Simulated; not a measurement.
`C#C[SiH2]CCl` + `C#CC` → `C#CCCCl` + `C#C[SiH3]`  (formal exchange of groups at a C–Si bond)

Gas-phase electronic energies from the program, PBE0-D4/def2-TZVP geometries. CCSD(T)/CBS is the MP2 limit (def2-TZVPP, def2-QZVPP) plus CCSD(T) − MP2 in def2-TZVPP, frozen cores. This one scheme is used for every species. DFT in def2-TZVPP. Each species was taken in one conformer, which may not be the lowest.

| level | ΔE (kJ/mol) |
| --- | --- |
| r2SCAN-D4 | 30.4 |
| B2PLYP | 26.9 |
| r2SCAN | 30.0 |
| MP2/def2-TZVPP | 25.8 |
| SCS-MP2/def2-TZVPP | 23.6 |
| CCSD/def2-TZVPP | 24.6 |
| HF/def2-QZVPP | 21.5 |
| SCS-MP2/def2-QZVPP | 25.2 |

Q: What does CCSD(T)/CBS give? (Best estimate.)

A: Computed: +27.5 kJ/mol. The listed levels differ from it by 2.9, -0.6, 2.5, -1.7, -3.9, -2.9, -6.0, -2.3 kJ/mol.

Largest T1 diagnostic among the species: 0.013.

In def2-TZVPP, CCSD(T) changes the Hartree–Fock value by +3.5 kJ/mol (the triples alone add +0.2 kJ/mol) and MP2 changes it by +4.5 kJ/mol.

CCSD(T)/CBS has its own doubt, a few kJ/mol and more with outer-core shells, so smaller differences from it don't rank the levels.

Wall-clock times of runs on species here (7 to 10 atoms): PBE0-D4/def2-TZVPP single point (4 runs), 0.75 to 2.5 s each; CCSD(T)/def2-TZVPP single point (4 runs), 6.5 s to 1.8 min each. They ran on 2 to 4 threads of AMD EPYC 7R13 or Arm Neoverse V1 (where recorded). Some hosts were shared with other jobs. The program was a development build.
